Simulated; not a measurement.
Reactions of GeH6SSi, SMILES `[SiH3][GeH2][SH]`.

Gas-phase electronic energies from the program, PBE0-D4/def2-TZVP geometries. CCSD(T)/CBS is the MP2 limit (def2-TZVPP, def2-QZVPP) plus CCSD(T) − MP2 in def2-TZVPP, frozen cores. This one scheme is used for every species. DFT in def2-TZVPP. Elements past krypton have def2 core potentials. For Ga, Ge, In outer-core shells are correlated without core-valence functions, which leaves a few kJ/mol of doubt a bond. Scalar relativity is left out up to krypton. One conformer a species, not always the lowest.

```csv
reaction,CCSD(T)/CBS(def2) (kJ/mol)
`[SiH3][GeH2][SH]` + `CC(=O)C#N` → `N#[C][GeH2][SH]` + `CC(=O)[SiH3]`,-3
`[SiH3][GeH2][SH]` + `O[Si](F)(Cl)Cl` → `O[SiH2][GeH2][SH]` + `F[SiH](Cl)Cl`,33
`[SiH3][GeH2][SH]` + `CBC=O` → `O=[CH][GeH2][SiH3]` + `CBS`,?
`[SiH3][GeH2][SH]` + `C#C[SiH2]CC` → `C#C[SiH2]C[SiH3]` + `[CH3][GeH2][SH]`,-31
`[SiH3][GeH2][SH]` + `O[SiH3]` → `[SiH3][O][GeH2][SH]` + SiH₄,?
`[SiH3][GeH2][SH]` + `C[S][In]([Cl])[Cl]` → `[CH3][GeH]([SiH3])[SH]` + `[SH][In]([Cl])[Cl]`,-52
`[SiH3][GeH2][SH]` + `[SiH3][GaH][SH]` → `[SiH3][S][GaH][SiH3]` + `[SH][GeH3]`,?
`[SiH3][GeH2][SH]` + `OCCCS` → `O[CH2][GeH2][SiH3]` + `SCCS`,87
`[SiH3][GeH2][SH]` + `OO` → `[OH][GeH]([SiH3])[SH]` + H₂O,-382
`[SiH3][GeH2][SH]` + `NB(N)O` → `NB(N)O[SiH3]` + `[SH][GeH3]`,-76
```

Question: Fill in the missing values. (Best estimate.)

Answer: the program gave: `[SiH3][GeH2][SH]` + `CBC=O` → `O=[CH][GeH2][SiH3]` + `CBS`: -34.6 kJ/mol; `[SiH3][GeH2][SH]` + `O[SiH3]` → `[SiH3][O][GeH2][SH]` + SiH₄: -32.8 kJ/mol; `[SiH3][GeH2][SH]` + `[SiH3][GaH][SH]` → `[SiH3][S][GaH][SiH3]` + `[SH][GeH3]`: -41.7 kJ/mol.

Largest T1 diagnostic: 0.016, for `CBC=O`.

Wall times of runs on species here (3 to 13 atoms): PBE0-D4/def2-TZVPP single point (30 runs), 0.2 to 7 s each on 2 to 4 threads; CCSD(T)/def2-TZVPP single point (30 runs), 0.3 s to 4.4 min each on 2 to 4 threads, plus one NVIDIA H100 GPU for 3 of the runs. They ran on various AMD EPYC, Arm Neoverse and Intel Xeon processors (where recorded). Some hosts and some GPUs were shared, so the times are rough. The program was a development build.
